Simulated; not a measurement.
Ionisation ladder of tungsten, from W44+ to W65+. Each ion is in the ground configuration listed by NIST, and IE = E(next ion) - E(this ion). Calculated with a radial shooting solver on a logarithmic mesh with Libxc functionals: non-relativistic Kohn-Sham, TPSS, spin-polarised, spherical densities, point nucleus; open shells are filled with parallel spins first (spin-orbit coupling, left out, can overturn this in heavy ions); meta-GGA in the generalised Kohn-Sham scheme; relativity is left out, which matters for an element this heavy.

species	configuration	E (hartree)	IE, Delta-SCF (eV)	<r> HOMO (bohr)	IE, NIST (eV)	kind	error (eV)
W44+	[Ar] 3d10 4s2	-13991.5115	2217.8	0.419	2355	semi-emp.	-136.7
W45+	[Ar] 3d10 4s1	-13910.0106	2275.1	0.417	2414.1	semi-emp.	-139.0
W46+	[Ar] 3d10	-13826.4012	4070.3	0.178	4057	exp.	+13.3
W47+	[Ar] 3d9	-13676.8213	4194.9	0.177	4180	semi-emp.	+14.9
W48+	[Ar] 3d8	-13522.6610	4320.5	0.176	4309	semi-emp.	+11.5
W49+	[Ar] 3d7	-13363.8858	4446.9	0.175	4446	semi-emp.	+0.9
W50+	[Ar] 3d6	-13200.4659	4573.9	0.173	4578	semi-emp.	-4.1
W51+	[Ar] 3d5	-13032.3800	4740.8	0.172	4709	semi-emp.	+31.8
W52+	[Ar] 3d4	-12858.1605	4873.1	0.170	4927	semi-emp.	-53.9
W53+	[Ar] 3d3	-12679.0787	5006.3	0.169	5063	semi-emp.	-56.7
W54+	[Ar] 3d2	-12495.1022	5140.2	0.168	5209	semi-emp.	-68.8
W55+	[Ar] 3d1	-12306.2033	5274.7	0.167	5348	semi-emp.	-73.3
W56+	[Ar]	-12112.3627	5646.2	0.193	5719	semi-emp.	-72.8
W57+	[Ne] 3s2 3p5	-11904.8686	5760.4	0.192	5840	semi-emp.	-79.6
W58+	[Ne] 3s2 3p4	-11693.1762	5872.4	0.191	5970	semi-emp.	-97.6
W59+	[Ne] 3s2 3p3	-11477.3694	6024.5	0.190	6093	semi-emp.	-68.5
W60+	[Ne] 3s2 3p2	-11255.9740	6141.2	0.189	6596	semi-emp.	-454.8
W61+	[Ne] 3s2 3p1	-11030.2884	6255.6	0.188	6735	semi-emp.	-479.4
W62+	[Ne] 3s2	-10800.3995	6493.2	0.199	7000	semi-emp.	-506.8
W63+	[Ne] 3s1	-10561.7795	6615.0	0.198	7130	semi-emp.	-515.0
W64+	[Ne]	-10318.6814	15449.9	0.0718	15566	semi-emp.	-116.1
W65+	[He] 2s2 2p5	-9750.9087	15759.2	0.0714	15896	semi-emp.	-136.8

Reference values: NIST Atomic Spectra Database (exp. = measured, semi-emp. = semi-empirical, theory = theoretical value adopted there). Errors are taken from the NIST values before rounding. The ionisation energy per charge of the ion left behind rises most, in proportion, at W64+ ([Ne]), from 103.36 to 237.69 eV. Against the entries that are not theoretical the mean signed error is -2.3 % and the largest -7.2 %. Relativity is left out here, which matters for elements this heavy. Open shells are spherical and high-spin; term and fine-structure splittings are not resolved.

Time and hardware: 23 timed runs behind this took 0.06 to 0.13 s of wall time each (median 0.1 s), on one thread (processor not recorded).
